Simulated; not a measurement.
Reaction (substitution at a C–C bond): `FC(F)C(F)COC(F)(F)F` + H–F → `FCOC(F)(F)F` + `FCC(F)F`

Calculated with an electronic-structure code (gas phase, PBE0-D4/def2-TZVP geometries, no zero-point term in ΔE). CCSD(T)/CBS is the MP2 limit (def2-TZVPP, def2-QZVPP) plus CCSD(T) − MP2 in def2-TZVPP, frozen cores. This one scheme is used for every species. DFT in def2-TZVPP. B3LYP here is the variant with VWN-RPA as its local correlation; programs differ in this. One conformer a species, not always the lowest.

| level | ΔE (kJ/mol) | difference from CCSD(T)/CBS |
| --- | --- | --- |
| r2SCAN-D4 | 29.8 | -14.3 |
| B3LYP-D4 | 27.7 | -16.4 |
| ωB97X-V | 30.7 | -13.4 |
| B2PLYP | 27.8 | -16.3 |
| r2SCANh | 28.9 | -15.2 |
| BHLYP | 21.5 | -22.6 |
| HF/def2-SVP | 9.6 | -34.5 |
| CCSD/def2-TZVPP | 37.1 | -7.0 |
| SCS-MP2/def2-QZVPP | 40.1 | -4.0 |
| MP2/CBS(def2) | 50.8 | 6.7 |
| CCSD(T)/CBS | 44.1 | 0 |

Largest T1 diagnostic among the species: 0.012.

Leaving LDA and LC-ωPBE aside and taking each functional with its dispersion term where it has one, the values, not all of them listed here, spread over 12.2 kJ/mol, from BLYP-D4 to PBE-QIDH. LDA lies +13.3 kJ/mol from PBE without D4. At CCSD(T), def2-SVP lies −12.2 kJ/mol from the extrapolated value and def2-TZVPP −4.6 kJ/mol. From r2SCAN to r2SCAN0 (25 % exact exchange), in def2-TZVPP and without D4, ΔE moves by +3.1 kJ/mol.

CCSD(T)/CBS has its own doubt, a few kJ/mol and more with outer-core shells, so smaller differences from it don't rank the levels.

Wall-clock times of runs on species here (2 to 15 atoms): CCSD(T)/def2-QZVPP single point, 0.75 s on 2 threads; PBE0-D4/def2-TZVP vibrational analysis (4 runs), 1.2 s to 2.3 min each on 2 to 4 threads, plus one NVIDIA H100 GPU for one of the runs. They ran on AMD EPYC 7R13 or Arm Neoverse V1 (where recorded). Some hosts and some GPUs were shared, so the times are rough. The program was a development build.
